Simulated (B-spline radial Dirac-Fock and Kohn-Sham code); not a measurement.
Cm⁵⁺: M5-N67N67 lines in intermediate coupling

System: Cm⁵⁺, configuration [Rn] 5f5.

The run's input, task.json:

```json
{"items": [{
  "Z": 96,
  "q": 5,
  "cfg": [[1, 0, 2], [2, 0, 2], [2, 1, 6], [3, 0, 2], [3, 1, 6], [3, 2, 10], [4, 0, 2], [4, 1, 6], [4, 2, 10], [4, 3, 14], [5, 0, 2], [5, 1, 6], [5, 2, 10], [5, 3, 5], [6, 0, 2], [6, 1, 6]],
  "A": 247,
  "rrms": 5.8153,
  "do": ["binding", "quiet", "double"]
}]}
```

Launch: `python xray_run.py task.json out`

Method: Dirac-Fock energy differences between relaxed states, corrected for Breit and QED terms. Computed with a radial B-spline solver. The two-hole levels come from diagonalising the Coulomb interaction among the jj configurations; intensities are independent-particle Coulomb rates. Kinetic energies are from the vacuum level. Correlation and solid-state effects are left out. Open outer shells are spectators and are not coupled to the holes.

```
kinetic energy (eV)  J  leading jj holes (weight)  leading LS term (weight)  intensity (%)
             2902.5  0                N6N6 (0.94)                ¹S0 (0.67)            0.2
             2915.5  2                N6N6 (0.94)                ¹D2 (0.47)            1.0
             2920.9  4                N6N6 (0.99)                ³H4 (0.67)            0.7
             2924.8  1                N6N7 (1.00)                ³P1 (1.00)            0.3
             2926.5  6                N6N7 (0.97)                ¹I6 (0.95)           42.8
             2928.3  2                N6N7 (0.91)                ³P2 (0.57)            1.4
             2932.7  0                N7N7 (0.94)                ³P0 (0.67)            0.5
             2933.6  3                N6N7 (1.00)                ³F3 (1.00)            2.8
             2934.0  4                N6N7 (0.99)                ³F4 (0.36)            6.6
             2936.0  5                N6N7 (1.00)                ³H5 (1.00)            9.2
             2942.0  2                N7N7 (0.96)                ¹D2 (0.53)            3.6
             2947.7  4                N7N7 (1.00)                ³F4 (0.60)            9.2
             2949.3  6                N7N7 (0.97)                ³H6 (0.95)           21.7
```

The strongest line, by its leading LS label ¹I6, lies at 2926.5 eV. The mean weight of the leading component is 0.97 in jj and 0.73 in LS coupling, so jj labels describe these levels better.
